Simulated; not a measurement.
Reactions of CH4B2FN, SMILES `BC=NBF`.

Isolated molecules relaxed with PBE0-D4/def2-TZVP; ΔE leaves out vibrations. CCSD(T)/CBS is the MP2 limit (def2-TZVPP, def2-QZVPP) plus CCSD(T) − MP2 in def2-TZVPP, frozen cores. This one scheme is used for every species. Double bonds are as drawn, so ΔE can hold a change between cis and trans. Functionals use def2-TZVPP. For Br, Ge outer-core shells are correlated without core-valence functions, which leaves a few kJ/mol of doubt a bond. Scalar relativity is left out up to krypton. Each species was taken in one conformer, which may not be the lowest. Close contacts that the SMILES don't draw, and that count in the energies: N···B 1.97 Å in `B/C=N\BF`; N···B 1.92 Å in `B/C=N\BO`.

```
                                               reaction  HF/CBS(def2) (kJ/mol)  ωB97X-V (kJ/mol)
                        `B/C=N\BF` + H₂ → `BC=NB` + H–F                     73                91
`B/C=N\BF` + `C[O][GeH3]` → `[BH2][GeH2][O]C` + `C=NBF`                    -13                 8
                        `B/C=N\BF` + H₂ → `C=NBF` + BH₃                    -67               -19
                    `B/C=N\BF` + H₂O → `B/C=N\BO` + H–F                     29                16
    `B/C=N\BF` + `OC[SiH2]Br` → `BOC[SiH2]Br` + `C=NBF`                   -180              -151
```

Give the CCSD(T)/CBS values in the same order. (Estimate.)

The program gave: 86, 9, -13, 14, -147 kJ/mol.

Largest T1 diagnostic: 0.017, for `BC=NB`.

Wall times of runs on species here (2 to 10 atoms): CCSD(T)/def2-QZVPP single point (4 runs), 0.15 to 4.6 s each on 2 threads; PBE0-D4/def2-TZVP vibrational analysis (10 runs), 0.15 s to 2.8 min each on 2 to 4 threads. They ran on various AMD EPYC and Arm Neoverse processors (where recorded). Some hosts were shared, so the times are rough. The program was a development build.
